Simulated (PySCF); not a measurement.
Compound: C6H8OS.
SMILES with atom numbers: `[CH3:1][C:2](=[S:3])[C@H:4]1[CH2:5][CH2:6][C:7]1=[O:8]` (hydrogens: H9, H10, H11 on C1; H12 on C4; H13, H14 on C5; H15, H16 on C6)

Structure used (GFN2-xTB), in Å, numbered top down from 1:
```
atom  x, y, z in Å
C1    -2.335    0.322    0.282
C2    -1.160   -0.415   -0.254
S3    -1.165   -1.116   -1.721
C4     0.048   -0.381    0.614
C5     1.368   -0.987    0.105
C6     2.019    0.409    0.092
C7     0.725    1.000    0.580
O8     0.324    2.095    0.832
H9    -2.032    1.339    0.540
H10   -2.699   -0.151    1.195
H11   -3.139    0.352   -0.447
H12   -0.223   -0.653    1.637
H13    1.272   -1.442   -0.878
H14    1.825   -1.696    0.790
H15    2.314    0.779   -0.889
H16    2.851    0.555    0.778
```

Four sets of settings were typed for PySCF runs (density fitting) on one GFN2-xTB geometry. Runs with no stated cap are allowed at least 80 cycles.

Problem. One run ended without self-consistency. Which?
A. BHandHLYP/pcSseg-1, at most 3 cycles
B. PBE0/pcSseg-1
C. PBE0/def2-SVPD
D. B97-D/def2-SVPD, grid level 3

Solution. A. The cap of 3 cycles ended the SCF with an orbital gradient of 8.5e-02, before the energy threshold of 1e-09 Eh and the gradient threshold (its square root) were both met. Raise the cap. Its energy and orbitals aren't self-consistent and shouldn't be used.

The end of its output:
```
final grid: 133184 points
cycle   1  E = -706.4181196924  dE =  1.592e+00  |g| = 8.231e-01  |ddm| = 3.787e+00
cycle   2  E = -706.2124956825  dE =  2.056e-01  |g| = 1.363e+00  |ddm| = 1.876e+00
cycle   3  E = -706.5746628779  dE = -3.622e-01  |g| = 8.466e-02  |ddm| = 1.243e+00
SCF not converged, last energy = -706.5746628779
```

The others met their thresholds:

| settings | basis functions | SCF cycles | E (Eh) | HOMO (eV) | LUMO (eV) | dipole (D) |
| --- | --- | --- | --- | --- | --- | --- |
| PBE0/def2-SVPD | 234 | 14 | -706.0057 | -6.50 | -2.19 | 2.57 |
| B97-D/def2-SVPD, grid level 3 | 234 | 18 | -706.2837 | -5.25 | -2.97 | 2.57 |
| PBE0/pcSseg-1 | 183 | 15 | -706.2774 | -6.47 | -2.12 | 2.46 |

B97-D ran without the empirical dispersion term, which would shift the total energy alone. Cycle counts include a coarse-grid stage where the run had one.

Timing: 4 timed runs behind this (inputs of 16 atoms; 1 unconverged or failed) lasted 10 s to 1.7 min of wall time each, on one thread of various Arm Neoverse and Intel Xeon processors. Among them: TDDFT PBE0/def2-SVPD, 41 s; PBE0/pcSseg-1 NMR shielding, 81 s; TDDFT B97-D/def2-SVPD, 1.7 min. The times give a sense of scale, and aren't a controlled comparison. The hosts were shared, so the times are rough.
